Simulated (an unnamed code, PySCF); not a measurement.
Energy difference R1 → P1, each structure at its B3LYP-D3(BJ)/def2-TZVP stationary point, reached from a drawn start; harmonic modes at that level show minima.
P1, B3H5N3 (SMILES B1[N]BNBN1) (charge 0, multiplicity 2, Z-matrix in Å and degrees):
```
B
N 1 1.4302
H 2 1.0081 1 118.82
N 1 1.4302 2 118.25 3 180.00
H 4 1.0081 1 118.82 2 180.00
B 4 1.4425 5 118.11 1 180.00
N 6 1.3976 4 111.21 5 180.00
B 7 1.3976 6 133.20 4 0.00
H 6 1.1895 7 125.51 8 180.00
H 8 1.1895 7 125.51 6 180.00
H 1 1.1921 2 120.88 3 0.00
```
R1, B3H5N3 (SMILES [B]1NBNBN1) (charge 0, multiplicity 2):
```xyz
11

B      1.6607     0.0000     0.0000
N      0.9472     1.2258     0.0000
B     -0.4847     1.2571     0.0000
N     -1.1608     0.0000     0.0000
B     -0.4847    -1.2571     0.0000
N      0.9472    -1.2258     0.0000
H      1.4530     2.0962     0.0000
H     -1.0819     2.2885     0.0000
H     -2.1677     0.0000     0.0000
H     -1.0819    -2.2885     0.0000
H      1.4530    -2.0962     0.0000
```

```json
[
 {"level": "HF/cc-pVDZ", "reaction energy (kJ/mol)": "35.2", "minus MP2/CBS(cc-pVTZ, cc-pVQZ) + ΔCCSD(T)/cc-pVTZ": "-22.4", "cost": "-"},
 {"level": "HF/cc-pVTZ", "reaction energy (kJ/mol)": "36.9", "minus MP2/CBS(cc-pVTZ, cc-pVQZ) + ΔCCSD(T)/cc-pVTZ": "-20.8", "cost": "-"},
 {"level": "SVWN5/def2-TZVPP", "reaction energy (kJ/mol)": "60.5", "minus MP2/CBS(cc-pVTZ, cc-pVQZ) + ΔCCSD(T)/cc-pVTZ": "2.9", "cost": "×0.9"},
 {"level": "PBE/def2-TZVPP", "reaction energy (kJ/mol)": "49.3", "minus MP2/CBS(cc-pVTZ, cc-pVQZ) + ΔCCSD(T)/cc-pVTZ": "-8.3", "cost": "×1"},
 {"level": "PBE-D3(BJ)/def2-TZVPP", "reaction energy (kJ/mol)": "50.4", "minus MP2/CBS(cc-pVTZ, cc-pVQZ) + ΔCCSD(T)/cc-pVTZ": "-7.3", "cost": "×1"},
 {"level": "PBE-D4/def2-TZVPP", "reaction energy (kJ/mol)": "50.5", "minus MP2/CBS(cc-pVTZ, cc-pVQZ) + ΔCCSD(T)/cc-pVTZ": "-7.1", "cost": "×1"},
 {"level": "BLYP/def2-TZVPP", "reaction energy (kJ/mol)": "35.9", "minus MP2/CBS(cc-pVTZ, cc-pVQZ) + ΔCCSD(T)/cc-pVTZ": "-21.7", "cost": "×1"},
 {"level": "BLYP-D3(BJ)/def2-TZVPP", "reaction energy (kJ/mol)": "38.3", "minus MP2/CBS(cc-pVTZ, cc-pVQZ) + ΔCCSD(T)/cc-pVTZ": "-19.3", "cost": "×1"},
 {"level": "BLYP-D4/def2-TZVPP", "reaction energy (kJ/mol)": "38.7", "minus MP2/CBS(cc-pVTZ, cc-pVQZ) + ΔCCSD(T)/cc-pVTZ": "-19.0", "cost": "×1"},
 {"level": "revPBE/def2-TZVPP", "reaction energy (kJ/mol)": "46.5", "minus MP2/CBS(cc-pVTZ, cc-pVQZ) + ΔCCSD(T)/cc-pVTZ": "-11.1", "cost": "×1"},
 {"level": "revPBE-D3(BJ)/def2-TZVPP", "reaction energy (kJ/mol)": "49.1", "minus MP2/CBS(cc-pVTZ, cc-pVQZ) + ΔCCSD(T)/cc-pVTZ": "-8.6", "cost": "×1"},
 {"level": "r2SCAN/def2-TZVPP", "reaction energy (kJ/mol)": "50.4", "minus MP2/CBS(cc-pVTZ, cc-pVQZ) + ΔCCSD(T)/cc-pVTZ": "-7.2", "cost": "×1"},
 {"level": "r2SCAN-D4/def2-TZVPP", "reaction energy (kJ/mol)": "50.6", "minus MP2/CBS(cc-pVTZ, cc-pVQZ) + ΔCCSD(T)/cc-pVTZ": "-7.0", "cost": "×1"},
 {"level": "B97M-V/def2-TZVPP", "reaction energy (kJ/mol)": "41.2", "minus MP2/CBS(cc-pVTZ, cc-pVQZ) + ΔCCSD(T)/cc-pVTZ": "-16.4", "cost": "×2"},
 {"level": "B3LYP/def2-TZVPP", "reaction energy (kJ/mol)": "43.1", "minus MP2/CBS(cc-pVTZ, cc-pVQZ) + ΔCCSD(T)/cc-pVTZ": "-14.5", "cost": "×1"},
 {"level": "B3LYP-D3(BJ)/def2-TZVPP", "reaction energy (kJ/mol)": "45.0", "minus MP2/CBS(cc-pVTZ, cc-pVQZ) + ΔCCSD(T)/cc-pVTZ": "-12.6", "cost": "×1"},
 {"level": "B3LYP-D4/def2-TZVPP", "reaction energy (kJ/mol)": "45.1", "minus MP2/CBS(cc-pVTZ, cc-pVQZ) + ΔCCSD(T)/cc-pVTZ": "-12.5", "cost": "×1"},
 {"level": "PBE0/def2-TZVPP", "reaction energy (kJ/mol)": "55.6", "minus MP2/CBS(cc-pVTZ, cc-pVQZ) + ΔCCSD(T)/cc-pVTZ": "-2.0", "cost": "×1"},
 {"level": "PBE0-D3(BJ)/def2-TZVPP", "reaction energy (kJ/mol)": "56.5", "minus MP2/CBS(cc-pVTZ, cc-pVQZ) + ΔCCSD(T)/cc-pVTZ": "-1.1", "cost": "×1"},
 {"level": "PBE0-D4/def2-TZVPP", "reaction energy (kJ/mol)": "56.6", "minus MP2/CBS(cc-pVTZ, cc-pVQZ) + ΔCCSD(T)/cc-pVTZ": "-1.0", "cost": "×1"},
 {"level": "BHLYP/def2-TZVPP", "reaction energy (kJ/mol)": "42.8", "minus MP2/CBS(cc-pVTZ, cc-pVQZ) + ΔCCSD(T)/cc-pVTZ": "-14.9", "cost": "×1"},
 {"level": "BHLYP-D3(BJ)/def2-TZVPP", "reaction energy (kJ/mol)": "44.4", "minus MP2/CBS(cc-pVTZ, cc-pVQZ) + ΔCCSD(T)/cc-pVTZ": "-13.3", "cost": "×1"},
 {"level": "BHLYP-D4/def2-TZVPP", "reaction energy (kJ/mol)": "44.3", "minus MP2/CBS(cc-pVTZ, cc-pVQZ) + ΔCCSD(T)/cc-pVTZ": "-13.3", "cost": "×1"},
 {"level": "M06-2X/def2-TZVPP", "reaction energy (kJ/mol)": "64.5", "minus MP2/CBS(cc-pVTZ, cc-pVQZ) + ΔCCSD(T)/cc-pVTZ": "6.8", "cost": "-"},
 {"level": "CAM-B3LYP-D3(BJ)/def2-TZVPP", "reaction energy (kJ/mol)": "48.7", "minus MP2/CBS(cc-pVTZ, cc-pVQZ) + ΔCCSD(T)/cc-pVTZ": "-8.9", "cost": "×1"},
 {"level": "CAM-B3LYP-D4/def2-TZVPP", "reaction energy (kJ/mol)": "48.9", "minus MP2/CBS(cc-pVTZ, cc-pVQZ) + ΔCCSD(T)/cc-pVTZ": "-8.7", "cost": "×1"},
 {"level": "wB97X-V/def2-TZVPP", "reaction energy (kJ/mol)": "48.3", "minus MP2/CBS(cc-pVTZ, cc-pVQZ) + ΔCCSD(T)/cc-pVTZ": "-9.3", "cost": "×3"},
 {"level": "wB97M-V/def2-TZVPP", "reaction energy (kJ/mol)": "48.6", "minus MP2/CBS(cc-pVTZ, cc-pVQZ) + ΔCCSD(T)/cc-pVTZ": "-9.0", "cost": "×3"},
 {"level": "B2PLYP/def2-TZVPP", "reaction energy (kJ/mol)": "51.8", "minus MP2/CBS(cc-pVTZ, cc-pVQZ) + ΔCCSD(T)/cc-pVTZ": "-5.8", "cost": "×2"},
 {"level": "B2PLYP-D3(BJ)/def2-TZVPP", "reaction energy (kJ/mol)": "52.8", "minus MP2/CBS(cc-pVTZ, cc-pVQZ) + ΔCCSD(T)/cc-pVTZ": "-4.8", "cost": "×2"},
 {"level": "MP2/cc-pVDZ", "reaction energy (kJ/mol)": "73.7", "minus MP2/CBS(cc-pVTZ, cc-pVQZ) + ΔCCSD(T)/cc-pVTZ": "16.0", "cost": "-"},
 {"level": "MP2/cc-pVTZ", "reaction energy (kJ/mol)": "78.9", "minus MP2/CBS(cc-pVTZ, cc-pVQZ) + ΔCCSD(T)/cc-pVTZ": "21.2", "cost": "-"},
 {"level": "MP2/cc-pVQZ", "reaction energy (kJ/mol)": "80.4", "minus MP2/CBS(cc-pVTZ, cc-pVQZ) + ΔCCSD(T)/cc-pVTZ": "22.8", "cost": "×3"},
 {"level": "MP2/CBS(cc-pVTZ, cc-pVQZ)", "reaction energy (kJ/mol)": "81.6", "minus MP2/CBS(cc-pVTZ, cc-pVQZ) + ΔCCSD(T)/cc-pVTZ": "23.9", "cost": "-"},
 {"level": "SCS-MP2/cc-pVDZ", "reaction energy (kJ/mol)": "63.6", "minus MP2/CBS(cc-pVTZ, cc-pVQZ) + ΔCCSD(T)/cc-pVTZ": "6.0", "cost": "-"},
 {"level": "SCS-MP2/cc-pVTZ", "reaction energy (kJ/mol)": "67.4", "minus MP2/CBS(cc-pVTZ, cc-pVQZ) + ΔCCSD(T)/cc-pVTZ": "9.8", "cost": "-"},
 {"level": "SCS-MP2/cc-pVQZ", "reaction energy (kJ/mol)": "68.9", "minus MP2/CBS(cc-pVTZ, cc-pVQZ) + ΔCCSD(T)/cc-pVTZ": "11.3", "cost": "-"},
 {"level": "CCSD/cc-pVDZ", "reaction energy (kJ/mol)": "49.5", "minus MP2/CBS(cc-pVTZ, cc-pVQZ) + ΔCCSD(T)/cc-pVTZ": "-8.2", "cost": "-"},
 {"level": "CCSD(T)/cc-pVTZ", "reaction energy (kJ/mol)": "54.9", "minus MP2/CBS(cc-pVTZ, cc-pVQZ) + ΔCCSD(T)/cc-pVTZ": "-2.7", "cost": "×20*"},
 {"level": "MP2/CBS(cc-pVTZ, cc-pVQZ) + ΔCCSD(T)/cc-pVTZ", "reaction energy (kJ/mol)": "57.6", "minus MP2/CBS(cc-pVTZ, cc-pVQZ) + ΔCCSD(T)/cc-pVTZ": "0.0", "cost": "×30*"}
]
```

 The comparison column counts from a level with limits of its own.

P less R. No zero-point or thermal terms; open shells are unrestricted.

Frozen-core correlation throughout. CBS: X⁻³ extrapolation of the correlation energy, Hartree–Fock from the larger set.

Run with the unnamed code; PySCF for M06-2X and the D3/D4 terms. All values are computed, each at the level named.

Costs are rough ratios of core time to PBE/def2-TZVPP (about 12 s over the structures, on one shared machine); a dash marks a level with no comparable run of its own. A star marks coupled-cluster runs past 200 virtual orbitals, where the program's memory plan changes under this machine's limit, so their costs aren't comparable with smaller runs.
